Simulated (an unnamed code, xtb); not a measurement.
## C5H8BP (B(phosphinine)H3): methods side by side

C5H8BP: 15 atoms, total charge 0, spin state singlet. As SMILES, `[H]B([H])([H])<-p1ccccc1`. Geometry: relaxed at GFN2-xTB.

Quantity: the dipole moment, in D. The values are calculated.

| level | kind | program | value (D) |
| --- | --- | --- | --- |
| GFN2-xTB | semi-empirical | xtb | 4.03 |
| GFN0-xTB | semi-empirical | xtb | 4.67 |
| GFN1-xTB | semi-empirical | xtb | 3.78 |
| HF/STO-3G | Hartree–Fock | unnamed code | 5.95 |
| HF/3-21G | Hartree–Fock | unnamed code | 6.05 |
| HF/def2-SVP | Hartree–Fock | unnamed code | 5.75 |
| B3LYP/6-31G* (spherical functions) | global hybrid | unnamed code | 5.33 |
| B3LYP/6-31G* (Cartesian functions) | global hybrid | unnamed code | 5.32 |
| B3LYP/6-31G** (spherical functions) | global hybrid | unnamed code | 5.28 |
| PBE0/def2-SVP | global hybrid | unnamed code | 5.23 |

The values span 3.78 to 6.05 D. Magnitudes only. Sets without polarisation functions give poor dipoles.
